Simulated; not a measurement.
Reaction (redistribution): `[OH][Ga]([F])[CH2][SiH3]` + `ClC1[SiH2][SiH2]1` → `[OH][Ga]([F])[Cl]` + `[SiH3]CC1[SiH2][SiH2]1`

Computed with an electronic-structure code on PBE0-D4/def2-TZVP structures; ΔE is electronic, products minus reactants. CCSD(T)/CBS is the MP2 limit (def2-TZVPP, def2-QZVPP) plus CCSD(T) − MP2 in def2-TZVPP, frozen cores. DFT in def2-TZVPP. B3LYP here is the variant with VWN-RPA as its local correlation; programs differ in this. For Ga outer-core shells are correlated without core-valence functions, which leaves a few kJ/mol of doubt a bond. Scalar relativity is left out up to krypton. One conformer a species, not always the lowest. Close contacts that the SMILES don't draw, and that count in the energies: H···Si 1.61 Å in `ClC1[SiH2][SiH2]1`.

`[OH][Ga]([F])[CH2][SiH3]`:

```xyz
11

O    -0.116   -1.432    2.342
Ga    0.113    0.145    1.560
F    -0.297    1.448    2.656
C     0.713    0.556   -0.244
Si   -0.504    0.061   -1.576
H     0.065   -2.185    1.776
H     1.659    0.032   -0.415
H     0.906    1.631   -0.287
H    -0.725   -1.410   -1.526
H    -1.811    0.735   -1.356
H    -0.002    0.419   -2.929
```

`ClC1[SiH2][SiH2]1`:

```xyz
9

Cl   -0.818   -0.328   -2.358
C    -0.419   -0.667   -0.657
Si   -1.574    0.209    0.649
Si    0.876    0.429    0.064
H    -0.293   -1.735   -0.509
H    -0.869   -0.565    1.766
H    -0.196    1.347    0.844
H     1.462    1.438   -0.843
H     1.832   -0.127    1.044
```

`[OH][Ga]([F])[Cl]`:

Z-matrix (Å, degrees):
```
Ga
O 1 1.761
Cl 1 2.115 2 124.1
F 1 1.733 2 117.4 3 180.0
H 2 0.961 1 113.2 3 0.0
```

`[SiH3]CC1[SiH2][SiH2]1`:

Z-matrix (Å, degrees):
```
Si
C 1 1.879
H 1 1.489 2 109.8
H 1 1.489 2 109.7 3 118.7
H 1 1.489 2 111.8 3 -120.7
C 2 1.523 1 111.4 3 -60.1
H 2 1.096 1 108.2 3 61.9
H 2 1.096 1 109.3 3 176.7
Si 6 1.906 2 121.8 1 76.2
Si 6 1.907 2 122.8 1 164.7
H 6 1.093 2 113.0 1 -58.9
H 9 1.482 6 117.7 2 -127.5
H 9 1.483 6 114.8 2 9.7
H 10 1.483 6 115.0 2 -8.0
H 10 1.483 6 117.3 2 128.9
```

| level | ΔE (kJ/mol) |
| --- | --- |
| PBE0-D4 | -158.5 |
| B3LYP-D4 | -152.6 |
| HF/def2-TZVPP | -187.5 |
| SCS-MP2/def2-QZVPP | -161.7 |

Problem. What does CCSD(T)/CBS give? (Estimate.)

Solution. The program gave: -151.8 kJ/mol. The listed levels differ from it by -6.7, -0.8, -35.7, -9.9 kJ/mol.

Largest T1 diagnostic among the species: 0.015.

In def2-TZVPP, CCSD(T) changes the Hartree–Fock value by +29.3 kJ/mol (the triples alone add +3.2 kJ/mol) and MP2 changes it by +23.4 kJ/mol. From PBE to PBE0 (25 % exact exchange), in def2-TZVPP and without D4, ΔE moves by −12.5 kJ/mol.

CCSD(T)/CBS has its own doubt, a few kJ/mol and more with outer-core shells, so smaller differences from it don't rank the levels.

Wall-clock times of runs on species here (5 to 15 atoms): PBE0-D4/def2-TZVPP single point (4 runs), 2.5 to 5 s each on 2 to 4 threads, plus one NVIDIA H100 GPU for one of the runs; MP2/def2-QZVPP single point (4 runs), 3.3 to 28 s each on 2 to 4 threads, plus one NVIDIA H100 GPU for one of the runs; PBE0-D4/def2-TZVP relaxation (4 runs), 11 to 94 s each on 2 to 4 threads, plus one NVIDIA H100 GPU for one of the runs; PBE0-D4/def2-TZVP vibrational analysis (2 runs), 88 s to 2.9 min each on 2 threads. They ran on various AMD EPYC and Arm Neoverse processors (where recorded). Some hosts and some GPUs were shared, and the program was a development build.
